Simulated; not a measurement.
Kinetic energies: the exact non-interacting value of the Kohn-Sham orbitals and orbital-free approximations, as 100 (|E| - |E exact|)/|E exact|, negative where the magnitude is too small. Species: Mo+ [Kr] 4d5; Se4+ [Ar] 3d10 4s2; Fr [Rn] 7s1; Nd13+ [Kr] 4d10 5s1. All-electron calculation, non-relativistic Kohn-Sham, exchange-only LDA, spin-polarised, spherical densities, point nucleus. Program: a radial shooting solver on a logarithmic mesh with Libxc functionals. Every spin shell is full or empty, so the densities are truly spherical. Functionals are evaluated on that one density, not self-consistently.

functional           Mo+     Se4+       Fr    Nd13+
exact (hartree)  3969.08  2391.37  22461.2  9227.46
Thomas-Fermi       -5.58    -6.04    -4.48    -5.09
von Weizsacker    -56.00   -52.65   -65.61   -60.59
LC94               +0.07    -0.02    +0.04    +0.02
APBEK              +0.13    +0.06    +0.06    +0.06
Thakkar            -0.51    -0.51    -0.79    -0.68
Pearson            -0.98    -1.15    -0.80    -0.93
LKT               +20.51   +22.31   +15.41   +18.02
Ernzerhof          -0.38    -0.42    -0.46    -0.45

Cost: 4 timed runs behind this needed 0.13 to 0.25 s of wall time each, on one thread (processor not recorded).
